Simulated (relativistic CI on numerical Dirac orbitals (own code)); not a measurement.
Radial Dirac CI calculation of Te3+.

Command:

```sh
python run_levels.py task.json out
```

Input:

```
atom Te  Z=52  charge=3  electrons=49
nucleus A=130  rms_radius_fm=5.2165
hamiltonian dirac-coulomb  breit=on  qed=on  c_scale=1
orbitals kli  potential=per-configuration
slater_scale 1
correlation none
mixing on
grid step=0.0125 r_max=150.9
scf mixing=0.4 start=green max_iterations=150 tolerance=1e-05 node_fill=0.05
configurations
  [Kr] 4d10 5s2 5p
  [Kr] 4d10 5s 5p2
  [Kr] 4d10 5s2 5d
  [Kr] 4d10 5p3
  [Kr] 4d10 5s 5p 5d
end
```

Output:

```
SCF 1: [Kr] 4d10 5s2 5p
 iter      energy (Ha)   residual   last orbital (Ha)
    1     -6771.518186   2.33e+00     -2.00402
    2     -6789.385042   8.16e-01     -1.51175
    3     -6791.623481   1.41e-01     -1.32801
    4     -6791.697859   8.14e-02     -1.33406
    5     -6791.714169   2.15e-02     -1.31884
    6     -6791.713528   3.71e-03     -1.31044
    7     -6791.713915   1.85e-04     -1.31156
    8     -6791.713917   9.88e-05     -1.31166
    9     -6791.713911   7.93e-06     -1.31162
SCF 2: [Kr] 4d10 5s 5p2
 iter      energy (Ha)   residual   last orbital (Ha)
    1     -6771.239273   2.33e+00     -2.00402
    2     -6789.014605   8.15e-01     -1.50396
    3     -6791.246211   1.42e-01     -1.31845
    4     -6791.319283   7.90e-02     -1.32697
    5     -6791.334572   2.01e-02     -1.31190
    6     -6791.333929   3.83e-03     -1.30405
    7     -6791.334325   3.55e-04     -1.30539
    8     -6791.334308   1.06e-04     -1.30546
    9     -6791.334301   8.28e-06     -1.30542
SCF 3: [Kr] 4d10 5s2 5d
 iter      energy (Ha)   residual   last orbital (Ha)
    1     -6771.193434   2.33e+00     -1.20355
    2     -6788.867672   8.16e-01     -0.89823
    3     -6791.093040   1.42e-01     -0.79646
    4     -6791.164101   7.58e-02     -0.79605
    5     -6791.177769   2.11e-02     -0.78892
    6     -6791.177232   3.38e-03     -0.78481
    7     -6791.177473   7.12e-04     -0.78519
    8     -6791.177530   6.73e-05     -0.78533
    9     -6791.177528   5.87e-06     -0.78531
SCF 4: [Kr] 4d10 5p3
 iter      energy (Ha)   residual   last orbital (Ha)
    1     -6770.852420   2.32e+00     -2.00402
    2     -6788.556175   8.14e-01     -1.49837
    3     -6790.783132   1.43e-01     -1.31218
    4     -6790.854892   7.60e-02     -1.32142
    5     -6790.869168   1.87e-02     -1.30648
    6     -6790.868641   3.90e-03     -1.29892
    7     -6790.869005   3.87e-04     -1.30033
    8     -6790.868985   9.94e-05     -1.30039
    9     -6790.868980   7.12e-06     -1.30035
SCF 5: [Kr] 4d10 5s 5p 5d
 iter      energy (Ha)   residual   last orbital (Ha)
    1     -6770.951579   2.32e+00     -1.20355
    2     -6788.521023   8.14e-01     -0.90250
    3     -6790.738180   1.44e-01     -0.80527
    4     -6790.807606   7.40e-02     -0.81046
    5     -6790.820665   1.94e-02     -0.80342
    6     -6790.820088   3.51e-03     -0.79983
    7     -6790.820377   1.72e-04     -0.80043
    8     -6790.820391   8.68e-05     -0.80054
    9     -6790.820388   2.17e-05     -0.80052
   10     -6790.820387   7.67e-07     -0.80052
orbital energies (Ha): 4s -7.3212  4p1/2 -5.7337  4p3/2 -5.3819  4d3/2 -2.8469  4d5/2 -2.7934  5s -1.7231  5p1/2 -1.3542  5p3/2 -1.3116
configuration averages (Ha): Dirac-Coulomb, Breit, QED
  5s2 5p                       -6791.713911    5.061162    3.375421
  5s 5p2                       -6791.334301    5.061201    3.374391
  5s2 5d                       -6791.177528    5.060355    3.375446
  5p3                          -6790.868980    5.061223    3.373325
  5s 5p 5d                     -6790.820387    5.060387    3.374384
levels: no., configuration, term, J, E (cm-1), weight
   1 5s2 5p                 2P*  1/2              0.0  0.97
   2 5s2 5p                 2P*  3/2           8731.7  0.96
   3 5s 5p2                 4P   1/2          63612.0  0.98
   4 5s 5p2                 4P   3/2          67573.6  1.00
   5 5s 5p2                 4P   5/2          72384.0  0.97
   6 5s 5p2                 2D   3/2          93737.9  0.82
   7 5s 5p2                 2D   5/2          95293.1  0.79
   8 5s 5p2                 2S   1/2         118194.7  0.81
   9 5s 5p2                 2P   1/2         130798.9  0.83
  10 5s 5p2                 2P   3/2         134107.2  0.82
  11 5s2 5d                 2D   3/2         139118.9  0.66
  12 5s2 5d                 2D   5/2         139378.8  0.82
  13 5p3                    2D*  3/2         169349.6  0.47
  14 5p3                    2D*  5/2         171521.7  0.50
lowest total energy -6783.338530 Ha
end: converged
```

Against the reference input this run has: SCF tolerance 1e-05, end of the grid at 150.9 bohr, nuclear radius 5.2165 fm. The reference run ends at -6783.377965 Ha with Breit and QED terms. With a changed speed of light or nuclear radius the levels are not those of the real ion, and the QED model is not rescaled.

With so few configurations and no correlation, terms lie too far apart (by 10 to 50 % or more near neutrality), their order can be wrong, and levels of other configurations are missing.
